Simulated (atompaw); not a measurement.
PBE PAW (atompaw) dataset for terbium, scalar-relativistic all-electron reference.

atompaw 4.2.0.5 was run on this input:

```
Tb 65
GGA-PBE scalarrelativistic loggrid 2001 logderivrange -6 5 276
6 6 5 4 0 0
6 1 0
5 2 1
4 3 8
0 0 0
c
c
c
c
v
v
c
c
c
v
v
c
c
v
v
3
2.40 2.30 2.05 1.25
n
n
y
0.55
n
y
2.2
n
custom rrkj gramschmidtortho besselshape
4 0 vpsmatchnc
2.40
2.00
2.05
2.40
2.40
2.15
1.50
1.50
PWSCFOUT
UPFDX 0.0125d0 UPFXMIN -7.d0 UPFZMESH 65.d0
END
```

Command:

```bash
atompaw < Tb.input > Tb.log
```

The program printed (summary file):

```
[... start of the log left out ...]
         rc =    2.4086959723209618
        irc =         1484
   rc_shape =    2.3127357099681336
    rc_vloc =    2.0611070493759840
    rc_core =    1.2568445201821004
   Vloc: VPS match (norm-conservation) with l= 4;e=   0.0000E+00
   Projector type: RRKJ pseudization + Gram-Schmidt ortho.
   Bessel compensation charge shape zeroed at   2.3127E+00

 Number of basis functions     8
 No.   n  nodes  l      Energy         Cp coeff         Occ
  1    5    4    0   -0.3768592E+01  0.1000000E+01  0.2000000E+01
  2    6    5    0   -0.3082804E+00 -0.2513458E-01  0.2000000E+01
  3    5    3    1   -0.2049815E+01  0.1000000E+01  0.6000000E+01
  4    6    4    1   -0.9789481E-01 -0.1195935E+00  0.0000000E+00
  5    5    2    2   -0.1781301E+00  0.1000000E+01  0.1000000E+01
  6  999    3    2    0.5500000E+00 -0.2793034E-01  0.0000000E+00
  7    4    0    3   -0.6592598E+00  0.1000000E+01  0.8000000E+01
  8  999    1    3    0.2200000E+01  0.3774096E+00  0.0000000E+00

 Eigenvalues of overlap operator (in the basis of projectors):
    1       -5.25110629E-01
    2        3.29251083E-01
    3        5.67228709E-01
    4        3.83475281E+00
    5        4.26621748E+00
    6        7.49979133E+00
    7        7.79692076E+00
    8        5.44772172E+02

The overlap operator has at least one negative eigenvalue!
It might be not positive definite...
Program is stopping.
This probably means that your projectors are too similar
or that your PAW basis is incomplete.
Advice: try to change your input parameters (f.i. : reference energies).
```

The run stopped because the overlap operator built from these waves and projectors is not positive definite.

The run took about 22 s on one core of a shared server CPU.
